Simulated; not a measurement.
Results of a calculation; reference values are marked as such.
Species: Es. Configuration: [Rn] 5f11 7s2.

Level of theory: scalar-relativistic Kohn-Sham, PBE, spin-polarised, spherical densities, point nucleus; open shells are filled with parallel spins first (spin-orbit coupling, left out, can overturn this in heavy ions) (a radial shooting solver on a logarithmic mesh with Libxc functionals).

Energy parts (hartree):
part                       energy
total                 -33831.0728
kinetic                41332.7076
electron-nucleus      -87077.2618
Hartree                12454.0670
exchange-correlation    -540.5857

Orbitals (lengths in bohr, moments of r in powers of bohr; r(max) is where P^2 peaks):
orbital,occ.,eigenvalue (hartree),r(max),<1/r>,<r^4>
1s down,1,-5121.971,0.007034,142.0,1.300e-07
1s up,1,-5121.971,0.007034,142.0,1.300e-07
2s up,1,-985.5882,0.04287,33.45,0.00001715
2s down,1,-985.5877,0.04287,33.45,0.00001715
2p up,3,-793.8128,0.03757,26.56,0.00001707
2p down,3,-793.8123,0.03757,26.56,0.00001707
3s up,1,-254.5091,0.1221,12.21,0.0006040
3s down,1,-254.4943,0.1221,12.21,0.0006040
3p up,3,-202.2384,0.1269,10.31,0.0007704
3p down,3,-202.2226,0.1269,10.31,0.0007704
3d up,5,-162.3647,0.1042,9.473,0.0006016
3d down,5,-162.3523,0.1042,9.474,0.0006016
4s up,1,-67.50712,0.2709,5.348,0.01176
4s down,1,-67.49774,0.2709,5.347,0.01176
4p up,3,-50.51041,0.2936,4.593,0.01710
4p down,3,-50.50275,0.2936,4.593,0.01709
4d up,5,-35.32345,0.2961,4.144,0.02104
4d down,5,-35.31484,0.2961,4.144,0.02103
4f up,7,-19.86850,0.2536,3.805,0.02165
4f down,7,-19.85451,0.2536,3.805,0.02162
5s up,1,-15.44045,0.5526,2.466,0.1938
5s down,1,-15.39634,0.5523,2.469,0.1930
5p up,3,-10.02457,0.6191,2.093,0.3301
5p down,3,-9.96793,0.6185,2.096,0.3288
5d up,5,-4.86083,0.6910,1.756,0.6409
5d down,5,-4.79489,0.6901,1.759,0.6398
6s up,1,-2.16397,1.160,1.043,4.756
6s down,1,-2.10603,1.163,1.038,4.863
6p up,3,-0.91982,1.417,0.7947,13.88
6p down,3,-0.87990,1.424,0.7859,14.57
5f up,7,-0.19469,0.8471,1.177,7.019
7s up,1,-0.14969,3.217,0.3228,471.7
7s down,1,-0.14480,3.268,0.3174,503.6
5f down,4,-0.13267,0.8469,1.162,8.983

The highest occupied level is 5f down at -3.610 eV. Summed over all electrons, <r^2> = 89.32 bohr^2, which gives a Langevin (diamagnetic) susceptibility term of -70.7 x 10^-6 cm^3/mol.

Time and hardware: the run behind this needed 0.44 s of wall time on one thread (processor not recorded).
